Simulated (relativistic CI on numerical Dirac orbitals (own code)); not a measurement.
## Energy levels of Bk XLV

Method of calculation: Dirac-Coulomb-Breit CI, orbitals from a KLI potential per configuration, model QED (radiative potential, 1s self-energy scaled to tabulated hydrogen-like ionisation energies), unscaled Slater integrals (own radial code, finite nucleus).

Configuration list (outside the closed core [Ar] 3d10): 4s2 4p6 4d10 4f7, 4s2 4p6 4d9 4f8, 4s2 4p6 4d10 4f6 5s, 4s2 4p5 4d10 4f8, 4s2 4p6 4d10 4f6 5p, 4s2 4p6 4d10 4f5 5s2, 4s 4p6 4d10 4f8, 4s2 4p6 4d10 4f6 6s, 4p6 4d10 4f9, 4p6 4d10 4f7 5s2. Levels of other configurations are missing.

The lowest level is 4s2 4p6 4d10 4f7 6P°_7/2, with 21 % of that term; Hund's rules for 4s2 4p6 4d10 4f7 give 8S° with J = 7/2, of which the calculation keeps J, while another term leads.

```
No.     Configuration  Term     J  E (cm⁻¹)   %  Landé g  Lifetime (s)  jj configuration (%)
  1  4s2 4p6 4d10 4f7   6P°   7/2         0  21    1.402                          4f7/2 (79)
  2  4s2 4p6 4d10 4f7   8S°   7/2     91326  27    1.287      2.35e-05  4f5/2^5 4f7/2^2 (63)
  3  4s2 4p6 4d10 4f7   4D°   5/2    144721  20    1.280      1.16e-05  4f5/2^5 4f7/2^2 (91)
  4  4s2 4p6 4d10 4f7   4H°   9/2    146668  23    1.127      2.63e-05  4f5/2^5 4f7/2^2 (96)
  5  4s2 4p6 4d10 4f7   4K°  17/2    159829  31    1.102                4f5/2^5 4f7/2^2 (93)
  6  4s2 4p6 4d10 4f7   4H°   7/2    171474  14    1.166      4.87e-05  4f5/2^5 4f7/2^2 (73)
  7  4s2 4p6 4d10 4f7   4H°  11/2    176491  18    1.087      1.93e-03  4f5/2^5 4f7/2^2 (88)
  8  4s2 4p6 4d10 4f7   6P°   3/2    182534  26    1.777      6.57e-04  4f5/2^5 4f7/2^2 (74)
  9  4s2 4p6 4d10 4f7   4H°  13/2    183041  21    1.082      2.12e-01  4f5/2^5 4f7/2^2 (89)
 10  4s2 4p6 4d10 4f7   4G°   9/2    195136  14    1.132      1.50e-04  4f5/2^5 4f7/2^2 (87)
 11  4s2 4p6 4d10 4f7   4K°  15/2    201300  22    1.122      8.92e-04  4f5/2^5 4f7/2^2 (78)
 12  4s2 4p6 4d10 4f7   4D°   5/2    221369  19    1.097      5.41e-05  4f5/2^5 4f7/2^2 (75)
 13  4s2 4p6 4d10 4f7   6G°  11/2    222045  20    1.161      6.16e-04  4f5/2^5 4f7/2^2 (84)
 14  4s2 4p6 4d10 4f7   4D°   7/2    223784  21    1.260      9.98e-06  4f5/2^4 4f7/2^3 (52)
 15  4s2 4p6 4d10 4f7   4H°  13/2    237950  20    1.133      8.71e-04  4f5/2^5 4f7/2^2 (84)
 16  4s2 4p6 4d10 4f7   4G°   7/2    246986  20    1.061      7.84e-05  4f5/2^5 4f7/2^2 (78)
 17  4s2 4p6 4d10 4f7   4D°   3/2    247532  31    0.848      1.28e-04  4f5/2^5 4f7/2^2 (69)
 18  4s2 4p6 4d10 4f7   6D°   9/2    260331  26    1.188      1.57e-05  4f5/2^4 4f7/2^3 (85)
 19  4s2 4p6 4d10 4f7   4D°   1/2    266482  58    0.328      4.55e-03  4f5/2^5 4f7/2^2 (71)
 20  4s2 4p6 4d10 4f7   6I°  17/2    271272  35    1.066      2.05e-05  4f5/2^4 4f7/2^3 (90)
 21  4s2 4p6 4d10 4f7   2G°   9/2    274042  21    1.040      1.04e-04  4f5/2^5 4f7/2^2 (71)
 22  4s2 4p6 4d10 4f7   6P°   5/2    277210  37    1.310      7.44e-06  4f5/2^4 4f7/2^3 (76)
 23  4s2 4p6 4d10 4f7   6I°  11/2    279291  38    1.113      2.06e-05  4f5/2^4 4f7/2^3 (85)
 24  4s2 4p6 4d10 4f7   6D°   7/2    284484  27    1.091      1.27e-05  4f5/2^4 4f7/2^3 (78)
 25  4s2 4p6 4d10 4f7   6I°  13/2    289582  42    1.104      2.96e-05  4f5/2^4 4f7/2^3 (78)
 26  4s2 4p6 4d10 4f7   6I°  15/2    292996  33    1.113      2.77e-05  4f5/2^4 4f7/2^3 (74)
 27  4s2 4p6 4d10 4f7   6D°   3/2    297571  19    1.388      9.80e-06  4f5/2^4 4f7/2^3 (87)
 28  4s2 4p6 4d10 4f7   6D°   1/2    302011  57    2.169      1.42e-05  4f5/2^4 4f7/2^3 (80)
 29  4s2 4p6 4d10 4f7   4N°  19/2    304040  33    1.045      4.49e-05  4f5/2^4 4f7/2^3 (98)
 30  4s2 4p6 4d10 4f7   2O°  23/2    304659  41    1.051                4f5/2^4 4f7/2^3 (98)
```

Energies count from the lowest computed level; ° marks odd parity; lifetimes are radiative, by E1, M1, E2, M2 decay to levels of this space only; some are left blank where a channel outside the calculation adds to the decay or the decay crosses a small, uncertain gap. Filled j subshells are mostly left out of the jj labels.

The mean weight of the leading LS term, summed over parents, in these 30 levels is 28 %, and that of the leading jj configuration (from the same eigenvectors) 81 %, so jj coupling describes them better and the LS labels are nominal.

At this charge energies of transitions that change n are usually good to better than 1 %, and those within a shell (Δn = 0) to a few per cent.

LS names give the leading component of a level, which can be under half, so a name can repeat, a term be missing and a line seem to break the LS rules.

Timing: the run behind this took 22 s of wall time on one thread (processor not recorded).
